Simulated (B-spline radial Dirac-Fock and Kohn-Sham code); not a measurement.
**5d5/2 photoionisation of Cm²⁺ near threshold**

System: curium as Cm²⁺ in the configuration [Rn] 5f8. The computed 5d5/2 threshold is 136.8 eV; without correlation, outer thresholds are uncertain by 1 to 2 eV. With an open shell the threshold is an average over the terms of the final ion.

Input file task.json (cfg lists n, l and occupation; rrms is the nuclear radius in fm):

```json
{"items": [{
  "Z": 96,
  "q": 2,
  "cfg": [[1, 0, 2], [2, 0, 2], [2, 1, 6], [3, 0, 2], [3, 1, 6], [3, 2, 10], [4, 0, 2], [4, 1, 6], [4, 2, 10], [4, 3, 14], [5, 0, 2], [5, 1, 6], [5, 2, 10], [5, 3, 8], [6, 0, 2], [6, 1, 6]],
  "A": 247,
  "rrms": 5.8153,
  "do": ["binding", "quiet", "photo", "scan"],
  "hv": [51.6, 59.7, 70.3, 81.3, 86.8, 111.0, 196.0, 197.0, 254.0, 348.0, 550.0, 939.0, 1070.0, 1110.0, 1200.0, 2010.0, 4120.0, 4360.0, 13600.0, 21600.0, 68800.0, 80400.0, 105000.0, 122000.0]
}]}
```

Command: `python xray_run.py task.json out`

Level of theory: independent-particle photoionisation in a Dirac-Hartree-Slater potential with a Latter tail, all multipoles, thresholds from Dirac-Fock ΔSCF; a radial finite-basis atomic code. Interchannel coupling and autoionising resonances are not included, so magnitudes near threshold are approximate.

```csv
kinetic energy (eV),σ (Mb),β
1.5,2.65,-0.26
1.9,2.63,-0.20
2.3,2.61,-0.14
2.9,2.59,-0.06
3.7,2.56,0.02
4.6,2.52,0.13
5.7,2.47,0.24
7.2,2.40,0.37
9.0,2.31,0.52
11.2,2.19,0.68
14.0,2.04,0.86
17.5,1.86,1.05
21.9,1.65,1.24
27.4,1.40,1.43
34.2,1.14,1.61
42.8,0.885,1.76
53.5,0.654,1.83
66.9,0.465,1.78
83.7,0.324,1.50
104.7,0.230,0.92
130.9,0.177,0.12
163.6,0.156,-0.50
204.6,0.153,-0.66
255.8,0.157,-0.47
319.9,0.159,-0.15
400.0,0.156,0.18
```

The cross section has a minimum of 0.15 Mb near 205 eV kinetic energy, a Cooper minimum, where a dipole matrix element changes sign; it needs a radial node in the bound orbital. It is largest at the lowest energy, 2.65 Mb. β ranges from -0.66 (at 204.6 eV) to 1.83.

Run: 15 s of CPU time on 1 thread of Neoverse-N1 (shared host), peak memory 0.47 GiB.
